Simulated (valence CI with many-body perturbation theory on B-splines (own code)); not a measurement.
# Energy levels of Rg XLIX

Calculated by valence CI with perturbative core correlation (CI+MBPT): three valence electrons over a frozen Dirac-Fock core [Kr] 4d10 4f14, a basis of 11 s, 11 p, 9 d, 7 f, 5 g, 2 h, 1 i functions for each j, with the one-electron correlation potential Σ1, the two-electron term Σ2, the three-electron term Σ3, Breit, model QED; selected CI, second order for the rest (own B-spline code, finite nucleus).

The last digits are not significant, and no measured levels were compared; by estimate large intervals hold to a few tenths of a per cent, small ones and those within an open d or f shell to about a per cent. The list stops below the first excitations out of the core. The start configuration was taken from a lighter ion of the sequence.

Levels 1 to 7 of 7, with energies above the lowest level, (5s^2 5p1/2) J=1/2. "Leading %" is the weight of the configuration and term that name the level; weights of strongly mixed levels are sums over their largest components and can fall short. In the jj column 3d3/2^4 stands for four electrons in 3d with j = 3/2. Lifetimes count E1, E2, E3, M1 and M2 decay at the calculated energies, and are blank where another channel may lead or the interval is too uncertain; long ones can be off by a factor of two.

| No. | Configuration | Term | J | E (× 10³ cm⁻¹) | Leading % | Leading jj | Lifetime | Second component |
| --- | --- | --- | --- | --- | --- | --- | --- | --- |
| 1 | 5s2.5p | 2P° | 1/2 | 0.00 | 100 | 5s^2 5p1/2 (100 %) |  |  |
| 2 | 5s.5p2 | 4P | 1/2 | 893.87 | 49 | 5s 5p1/2^2 (100 %) | 15.1 ps | 32 % 5s.5p2 2S |
| 3 | 5s2.5p | 2P° | 3/2 | 2082.5 | 100 | 5s^2 5p3/2 (100 %) | 3.00 ns |  |
| 4 | 5s.5p2 | 4P | 3/2 | 2876.9 | 88 | 5s 5p1/2 5p3/2 (100 %) | 17.5 ps | 10 % 5s.5p2 2D |
| 5 | 5s.5p2 | 2D | 5/2 | 2939.1 | 64 | 5s 5p1/2 5p3/2 (99 %) | 34.5 ps | 36 % 5s.5p2 4P |
| 6 | 5s.5p2 | 2D | 3/2 | 3012.8 | 58 | 5s 5p1/2 5p3/2 (98 %) | 342 fs | 38 % 5s.5p2 2P |
| 7 | 5s.5p2 | 2P | 1/2 | 3017.8 | 68 | 5s 5p1/2 5p3/2 (100 %) | 234 fs | 31 % 5s.5p2 4P |

The ionisation energy to 5s2 1S_0 of the next ion comes out as 2268.6 eV. All 7 levels together are meant to be complete up to 3054.4 × 10³ cm⁻¹.

Run time: the run behind this took 78 s on one thread of Arm Neoverse V2. The host was shared with other jobs.
